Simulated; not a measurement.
The gradient vanishes at this geometry of Al2(mu-OH)2F4.

```xyz
10

Al    -0.2306     1.0196    -0.9269
Al     0.2306    -1.0197     0.9268
O     -1.1083     0.1207     0.4085
H     -2.0040     0.2195     0.7400
F      0.0791     2.6046    -0.5545
F     -0.8236     0.6880    -2.4386
O      1.1083    -0.1208    -0.4086
H      2.0041    -0.2192    -0.7397
F      0.8236    -0.6880     2.4385
F     -0.0791    -2.6047     0.5545
```
Charge 0, spin multiplicity 1.

Q: A frequency calculation with PBE0/def2-SVP, restricted follows. What does it show?

A: First-order saddle, 82i cm⁻¹. Harmonic wavenumbers (cm⁻¹): 82i, 56, 93, 182, 186, 215, 243, 262, 272, 275, 353, 398 (the lowest ones). The lowest imaginary mode moves mainly H4, H8. Stepping along it and relaxing lowers the energy by 0.02 kcal/mol: the bonds are kept (that point against this one: another conformation, F–Al–O–H torsions 50/87° against 68/69°), and the point group is then C2h (minimum).
